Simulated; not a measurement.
Reactions of CH7AlOSSi (`C[S][Al]([OH])[SiH3]`).

Isolated molecules relaxed with PBE0-D4/def2-TZVP; ΔE leaves out vibrations. CCSD(T)/CBS is the MP2 limit (def2-TZVPP, def2-QZVPP) plus CCSD(T) − MP2 in def2-TZVPP, frozen cores. This one scheme is used for every species. Elements past krypton have def2 core potentials. For Sn outer-core shells are correlated without core-valence functions, which leaves a few kJ/mol of doubt a bond. One conformer a species, not always the lowest.

Problem. Order these by ΔE at CCSD(T)/CBS, lowest first. (An estimate is asked.)
A. `C[S][Al]([OH])[SiH3]` + `[NH2][Sn][O][SiH3]` → `[NH2][Al]([OH])[SiH3]` + `C[S][Sn][O][SiH3]`
B. `C[S][Al]([OH])[SiH3]` + difluoromethane → `[OH][Al]([F])[SiH3]` + `CSCF`
C. `C[S][Al]([OH])[SiH3]` + `O[Si]S` → `[SiH3]O[Si]S` + `C[S][AlH][OH]`
D. `C[S][Al]([OH])[SiH3]` + `CC[SiH2][SnH3]` → `[OH][Al]([SiH3])[SnH3]` + `CC[SiH2]SC`
E. `C[S][Al]([OH])[SiH3]` + `CO[Si]Cl` → `C[O][Al]([OH])[SiH3]` + `CS[Si]Cl`
F. `C[S][Al]([OH])[SiH3]` + `OB(F)F` → `FB(F)O[SiH3]` + `C[S][AlH][OH]`
G. `C[S][Al]([OH])[SiH3]` + `CO[SiH2]Cl` → `[OH][AlH][SiH3]` + `CO[SiH](Cl)SC`

Solution. B (-24.6 kcal/mol), C (-21.7 kcal/mol), F (-18.4 kcal/mol), A (-8.8 kcal/mol), E (+5.1 kcal/mol), D (+8.1 kcal/mol), G (+12.3 kcal/mol).

Largest T1 diagnostic: 0.016, for `[NH2][Sn][O][SiH3]`.

Wall times of runs on species here (5 to 15 atoms): PBE0-D4/def2-TZVPP single point (21 runs), 0.45 to 8 s each on 2 to 4 threads, plus one NVIDIA H100 GPU for 4 of the runs; PBE0-D4/def2-TZVP vibrational analysis (15 runs), 7 s to 2.8 min each on 2 to 4 threads. They ran on various AMD EPYC, Arm Neoverse and Intel Xeon processors (where recorded). Some hosts and some GPUs were shared, so the times are rough. The program was a development build.
